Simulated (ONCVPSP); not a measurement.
Transferability test, ONCV potential for thorium

* Element: Th
* Generator: ONCVPSP 4.0.1
* Type: optimised norm-conserving Vanderbilt (ONCV)
* Functional: PBE
* Relativity: scalar-relativistic
* Frozen core: [Xe] 4f14 5d10
* Valence charge: 12
* Reference configuration: 6s2 6p6 6d2 7s2
* Partial waves: 6s+7s: rc 2.60 bohr, ncon 4, nbas 7, qcut 5.3 1/bohr, 2 projectors; 6p: rc 2.85 bohr, ncon 4, nbas 7, qcut 5 1/bohr, 1 projector; 6d: rc 3.65 bohr, ncon 4, nbas 8, qcut 4.7 1/bohr, 1 projector; f scattering state at 0.03 Ha: rc 3.70 bohr, ncon 3, nbas 7, qcut 2.8 1/bohr, 2 projectors, debl 1.8 Ha
* Local potential: polynomial inside 1.75 bohr (lpopt 5, dvloc0 4 Ha)
* Core correction: Teter function, fcfact 3.75, rcfact 1.65

In the f channel the program set the typed energies aside and used -0.140, 1.660 Ha.

Energies are relative to the spin-unpolarised reference configuration 6s2 6p6 6d2 7s2; without spin polarisation the order of configurations can differ from experiment.

```json
{"valence configuration": "6s2 6p6 6d2 7s1", "charge": "+1", "ΔE all-electron (eV)": "6.886", "error AE − PS (meV)": "-6.5"}
{"valence configuration": "6s2 6p6 6d2 7s0", "charge": "+2", "ΔE all-electron (eV)": "19.070", "error AE − PS (meV)": "-35"}
{"valence configuration": "6s2 6p6 6d1 7s0", "charge": "+3", "ΔE all-electron (eV)": "37.888", "error AE − PS (meV)": "-69"}
{"valence configuration": "6s1 6p6 6d2 7s2", "charge": "+1", "ΔE all-electron (eV)": "50.841", "error AE − PS (meV)": "-122"}
```

Levels in the configuration 6s2 6p6 6d1 7s0:

```json
{"level": "6s", "all-electron (eV)": "-68.181", "pseudo (eV)": "-68.174"}
{"level": "6p", "all-electron (eV)": "-45.226", "pseudo (eV)": "-45.234"}
{"level": "6d", "all-electron (eV)": "-22.874", "pseudo (eV)": "-22.949"}
```

Note: ghosts flagged at negative energy: f at -1131.9 eV; GHOST(+) flagged for f at 247.7 eV, f at 381.0 eV. A true bound ghost makes a file unfit for plane-wave use.

Cost: the ONCVPSP run behind this needed 4.5 s on one thread (processor not recorded).
